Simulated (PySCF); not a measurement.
Se(Br)(OSiH3) (BrH₃OSeSi), SMILES [SiH3]O[Se]Br. Atoms are numbered in the order given.

```xyz
7

Se     0.0711    -0.2320     1.0136
Br     1.0664     1.2259    -0.5270
O     -0.5395    -1.5489    -0.0512
Si    -2.0127    -1.3375    -0.8766
H     -3.1147    -1.0787     0.0937
H     -2.2281    -2.6218    -1.5936
H     -1.9047    -0.2041    -1.8369
```
Charge 0, spin multiplicity 1.

The structure is a stationary point at r2SCAN-D4/def2-SVP. The structure was generated by enumeration, and PubChem lists no compound with its InChIKey, so it may never have been made. Other conformers were not sampled.

Level of theory: PBE0/def2-TZVP (PySCF).

ESP charges are fitted to the potential on shells at 1.4 to 2.0 van der Waals radii. Atomic charges (e):

| atom | meta-Löwdin | Mulliken | Löwdin | ESP fit |
|---|---|---|---|---|
| Se1 | (withheld) | 0.28 | 0.21 | 0.15 |
| Br2 | (withheld) | -0.15 | -0.01 | -0.07 |
| O3 | (withheld) | -0.41 | -0.21 | -0.27 |
| Si4 | 0.71 | 0.33 | 0.12 | 0.36 |
| H5 | -0.10 | -0.02 | -0.04 | -0.06 |
| H6 | -0.09 | -0.01 | -0.04 | -0.03 |
| H7 | -0.10 | -0.01 | -0.04 | -0.07 |

Question: Fill in the missing entries. (The exact figures need the calculation; the answer reports its results.)

Answer: 
- Se1, meta-Löwdin: 0.44
- Br2, meta-Löwdin: -0.15
- O3, meta-Löwdin: -0.72

Computed Mayer and Wiberg (Löwdin basis) orders of the bonds:
| bond | Mayer | Wiberg |
|---|---|---|
| Se1–Br2 | 1.09 | 1.66 |
| Se1–O3 | 1.00 | 1.52 |
| O3–Si4 | 1.02 | 1.53 |
| Si4–H5 | 0.95 | 0.97 |
| Si4–H6 | 0.95 | 0.97 |
| Si4–H7 | 0.95 | 0.97 |
